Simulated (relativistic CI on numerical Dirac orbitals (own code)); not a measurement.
A reference radial Dirac CI calculation of Np3+ gave the lowest total energy -28779.02556 Ha in 28 SCF steps, from this input:

```
atom Np  Z=93  charge=3  electrons=90
nucleus A=237  rms_radius_fm=5.7436
hamiltonian dirac-coulomb  breit=on  qed=on  c_scale=1
orbitals kli  potential=per-configuration
slater_scale 1
correlation none
mixing on
grid step=0.0125 r_max=80.9
scf mixing=0.4 start=green max_iterations=150 tolerance=2e-08 node_fill=0.05
configurations
  [Rn] 5f4
  [Rn] 5f3 7s
end
```

One setting was then changed, and the output read:

```
SCF 1: [Rn] 5f4
 iter      energy (Ha)   residual   last orbital (Ha)
    1    -28785.453822   3.38e+00     -3.13968
    2    -28839.926855   1.17e+00     -2.07231
    3    -28845.043877   3.58e-01     -1.82408
    4    -28845.478260   1.19e-01     -1.88499
    5    -28845.520334   2.28e-02     -1.84876
    6    -28845.520325   2.21e-03     -1.83603
    7    -28845.521291   1.74e-03     -1.83877
    8    -28845.521019   1.82e-04     -1.83823
    9    -28845.520990   4.45e-05     -1.83818
   10    -28845.520980   6.69e-06     -1.83817
   11    -28845.520980   5.36e-06     -1.83817
   12    -28845.520980   8.17e-08     -1.83817
   13    -28845.520980   5.62e-08     -1.83817
   14    -28845.520980   5.99e-08     -1.83817
   15    -28845.520980   1.39e-08     -1.83817
SCF 2: [Rn] 5f3 7s
 iter      energy (Ha)   residual   last orbital (Ha)
    1    -28788.786253   3.28e+00     -1.38991
    2    -28839.647048   1.18e+00     -1.06802
    3    -28844.923325   3.44e-01     -0.97392
    4    -28845.304052   1.55e-01     -0.98865
    5    -28845.347009   4.42e-02     -0.97609
    6    -28845.345561   5.30e-03     -0.96656
    7    -28845.346497   1.48e-03     -0.96718
    8    -28845.346896   4.62e-04     -0.96738
    9    -28845.346815   2.21e-05     -0.96727
   10    -28845.346821   1.07e-05     -0.96727
   11    -28845.346819   1.15e-06     -0.96727
   12    -28845.346819   5.19e-08     -0.96727
   13    -28845.346819   1.46e-09     -0.96727
orbital energies (Ha): 5p3/2 -8.4489  5d3/2 -5.0477  5d5/2 -4.7326  6s -2.8763  6p1/2 -2.1977  6p3/2 -1.8382  5f5/2 -1.2185  5f7/2 -1.1828
configuration averages (Ha): Dirac-Coulomb, Breit, QED
  5f4                         -28845.520980   39.090213   27.580102
  5f3 7s                      -28845.346819   39.094648   27.582037
levels: no., configuration, term, J, E (cm-1), weight
   1 5f4                    5I   4                0.0  0.92
   2 5f4                    5I   5             3213.7  0.96
   3 5f4                    5I   6             6456.9  0.96
   4 5f4                    5I   7             9598.5  0.92
   5 5f4                    5I   8            12603.7  0.84
   6 5f4                    5F   1            14928.9  0.88
   7 5f4                    5F   2            15180.5  0.73
   8 5f4                    5F   3            17321.8  0.84
   9 5f4                    5F   4            17585.5  0.31
  10 5f4                    5S   2            18599.5  0.77
  11 5f4                    3K   6            19315.9  0.94
  12 5f4                    5G   2            20377.2  0.79
  13 5f4                    3K   7            20992.4  0.53
  14 5f4                    5G   3            21018.1  0.58
lowest total energy -28779.051338 Ha
end: converged
```

Task: Which setting was changed?
A. SCF mixing
B. Slater scale
C. Breit term
D. configuration list

Result: B. The Slater scale 1.2.
